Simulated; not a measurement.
Results of a calculation; reference values are marked as such.
Es V, configuration [Hg] 5f10 6p5 (not the ground configuration).

Code: a radial shooting solver on a logarithmic mesh with Libxc functionals. Model: non-relativistic Kohn-Sham, PBE, spin-polarised, spherical densities, point nucleus; open shells are filled with parallel spins first (spin-orbit coupling, left out, can overturn this in heavy ions); relativity is left out, which matters for an element this heavy.

Energy parts (eV):
| part | energy |
|---|---|
| total | -831199.36 |
| kinetic | 831046.34 |
| electron-nucleus | -1968411.15 |
| Hartree | 319502.44 |
| exchange-correlation | -13336.98 |

Orbitals (lengths in bohr, moments of r in powers of bohr):
| orbital | occ. | eigenvalue (eV) | <r> | <1/r> |
|---|---|---|---|---|
| 1s up | 1 | -117029.5 | 0.01527 | 98.44 |
| 1s down | 1 | -117029.4 | 0.01527 | 98.44 |
| 2s up | 1 | -20634.88 | 0.06372 | 23.42 |
| 2s down | 1 | -20634.80 | 0.06372 | 23.42 |
| 2p up | 3 | -20016.20 | 0.05368 | 23.47 |
| 2p down | 3 | -20016.13 | 0.05368 | 23.47 |
| 3s up | 1 | -5354.711 | 0.1577 | 9.282 |
| 3s down | 1 | -5353.876 | 0.1577 | 9.283 |
| 3p up | 3 | -5047.035 | 0.1493 | 9.252 |
| 3p down | 3 | -5046.259 | 0.1493 | 9.252 |
| 3d up | 5 | -4472.091 | 0.1290 | 9.212 |
| 3d down | 5 | -4471.512 | 0.1289 | 9.213 |
| 4s up | 1 | -1430.678 | 0.3321 | 4.267 |
| 4s down | 1 | -1430.336 | 0.3321 | 4.268 |
| 4p up | 3 | -1284.858 | 0.3303 | 4.196 |
| 4p down | 3 | -1284.491 | 0.3303 | 4.196 |
| 4d up | 5 | -1011.952 | 0.3238 | 4.056 |
| 4d down | 5 | -1011.517 | 0.3238 | 4.057 |
| 4f up | 7 | -630.8161 | 0.3056 | 3.847 |
| 4f down | 7 | -630.1532 | 0.3055 | 3.847 |
| 5s up | 1 | -345.4540 | 0.6721 | 2.027 |
| 5s down | 1 | -342.8469 | 0.6712 | 2.030 |
| 5p up | 3 | -286.2799 | 0.6959 | 1.939 |
| 5p down | 3 | -283.5913 | 0.6950 | 1.942 |
| 5d up | 5 | -181.2807 | 0.7592 | 1.743 |
| 5d down | 5 | -178.4345 | 0.7580 | 1.747 |
| 5f up | 7 | -57.2947 | 1.000 | 1.305 |
| 5f down | 3 | -54.3559 | 1.005 | 1.302 |
| 6s up | 1 | -79.5418 | 1.476 | 0.8730 |
| 6s down | 1 | -77.1698 | 1.488 | 0.8647 |
| 6p up | 3 | -62.2639 | 1.625 | 0.7869 |
| 6p down | 2 | -60.1815 | 1.644 | 0.7764 |

The highest occupied level is 5f down at -54.356 eV. The spin density at the nucleus is -0.725 e/bohr^3 (1s -0.130, 2s -0.324, 3s -0.706, 4s -0.038, 5s -2.345, 6s 2.818). Summed over all electrons, <r^2> = 46.57 bohr^2, which gives a Langevin (diamagnetic) susceptibility term of -36.9 x 10^-6 cm^3/mol.

The calculation behind this took 0.36 s on one thread (processor not recorded).
